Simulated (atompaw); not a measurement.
**americium (Am): PAW (atompaw) pseudisation with PBE, scalar-relativistic reference atom.**

The input file (atompaw 4.2.0.5):

```
Am 95
GGA-PBE scalarrelativistic loggrid 2001 logderivrange -6 5 276
7 7 6 5 0 0
7 1 0
6 2 0
5 3 7
0 0 0
c
c
c
c
c
v
v
c
c
c
c
v
v
c
c
c
v
c
v
3
3.00 2.90 2.90 2.60
n
n
y
3.55
n
y
2.5
n
bloechl besselshape
4 0 troulliermartins
PWSCFOUT
UPFDX 0.0125d0 UPFXMIN -7.d0 UPFZMESH 95.d0
END
```

Command:

```bash
atompaw < Am.input > Am.log
```

Resulting log (summary file):

```
Completed calculations for Am (AE)

 Exchange-correlation type: GGA, Perdew-Burke-Ernzerhof

 Radial integration grid is logarithmic
 r0 =   7.3182042E-05 h =   6.9522940E-03   n =      2001 rmax =   8.0000000E+01

 Scalar relativistic calculation

 AEatom converged in  37 iterations
   nz     =  95.00
   delta  =       4.041720710010E-14

 All Electron Orbital energies:
  n  l      occupancy      energy
  1  0      2.0000000E+00 -9.2359435E+03
  2  0      2.0000000E+00 -1.7482439E+03
  3  0      2.0000000E+00 -4.4588372E+02
  4  0      2.0000000E+00 -1.1568396E+02
  5  0      2.0000000E+00 -2.5957852E+01
  6  0      2.0000000E+00 -3.7355376E+00
  7  0      2.0000000E+00 -2.8496264E-01
  2  1      6.0000000E+00 -1.4338174E+03
  3  1      6.0000000E+00 -3.5935156E+02
  4  1      6.0000000E+00 -8.7480535E+01
  5  1      6.0000000E+00 -1.7107888E+01
  6  1      6.0000000E+00 -1.6801415E+00
  7  1      0.0000000E+00 -6.8843620E-02
  3  2      1.0000000E+01 -2.8839006E+02
  4  2      1.0000000E+01 -6.0510246E+01
  5  2      1.0000000E+01 -8.1702435E+00
  6  2      0.0000000E+00 -8.6401198E-02
  4  3      1.4000000E+01 -3.2389659E+01
  5  3      7.0000000E+00 -1.8591945E-01

 Total energy
   Total                    :   -60780.85721123933035

 ---
 Completed calculations for Am (SC)

 Exchange-correlation type: GGA, Perdew-Burke-Ernzerhof

 Radial integration grid is logarithmic
 r0 =   7.3182042E-05 h =   6.9522940E-03   n =      2001 rmax =   8.0000000E+01

 Scalar relativistic calculation

 SCatom converged in   4 iterations
   nz     =  95.00
   delta  =       8.967736174675E-15

 Valence Electron Orbital energies:
  n  l      occupancy      energy
   6  0      2.0000000E+00 -3.7355376E+00
   7  0      2.0000000E+00 -2.8496265E-01
   6  1      6.0000000E+00 -1.6801415E+00
   7  1      0.0000000E+00 -6.8843622E-02
   6  2      0.0000000E+00 -8.6401199E-02
   5  3      7.0000000E+00 -1.8591944E-01

 Total energy
   Total                    :   -60780.85721126732096
   Valence                  :    -1139.11585302902540

 PAW parameters:
       lmax =            3
         rc =    3.0057298732637454
        irc =         1529
   rc_shape =    2.9030389248227224
    rc_vloc =    2.9030389248227224
    rc_core =    2.6155408765358410
   Vloc: Norm-conserving Troullier-Martins with l= 4;e=   0.0000E+00
   Projector type: Bloechl + Gram-Schmidt ortho.
   Bessel compensation charge shape zeroed at   2.9030E+00

 Number of basis functions     8
 No.   n  nodes  l      Energy         Cp coeff         Occ
  1    6    5    0   -0.3735538E+01 -0.2085036E+01  0.2000000E+01
  2    7    6    0   -0.2849627E+00 -0.4414951E+01  0.2000000E+01
  3    6    4    1   -0.1680142E+01 -0.2323759E+01  0.6000000E+01
  4    7    5    1   -0.6884362E-01 -0.3205633E+01  0.0000000E+00
  5    6    3    2   -0.8640120E-01 -0.2871683E+01  0.0000000E+00
  6  999    4    2    0.3550000E+01 -0.4597685E+01  0.0000000E+00
  7    5    1    3   -0.1859194E+00  0.7011034E+01  0.7000000E+01
  8  999    2    3    0.2500000E+01  0.1280430E+02  0.0000000E+00

 Eigenvalues of overlap operator (in the basis of projectors):
    1        2.84011743E-01
    2        4.82159561E-01
    3        6.17433811E-01
    4        1.06655753E+00
    5        3.24238848E+00
    6        3.85064401E+00
    7        1.14451771E+01
    8        1.66123213E+01

 Orbital leakage outside PAW augmentation regions
   orb  is_core?  %out_of_sphere
   1 0    T           0.00
   2 0    T           0.00
   3 0    T           0.00
   4 0    T           0.00
   5 0    T           0.00
   6 0    F           0.31
   7 0    F          77.09
   2 1    T           0.00
   3 1    T          -0.00
   4 1    T          -0.00
   5 1    T           0.00
   6 1    F           3.54
   7 1    F          96.12
   3 2    T           0.00
   4 2    T           0.00
   5 2    T           0.00
   6 2    F          58.00
   4 3    T           0.00
   5 3    F           3.55

 Summary of PAW energies
   Total valence energy     :  -1139.11584831742834
   Smooth energy            :      9.32183293402889
   One center               :  -1148.43768125145721
   Smooth kinetic           :     35.41276182668922
   Vloc energy              :    -15.38791089448656
   Smooth exch-corr         :    -15.91598973086734
   One-center xc            :   -985.06644165257876
```

The run took about 11 s on one core of a shared server CPU.
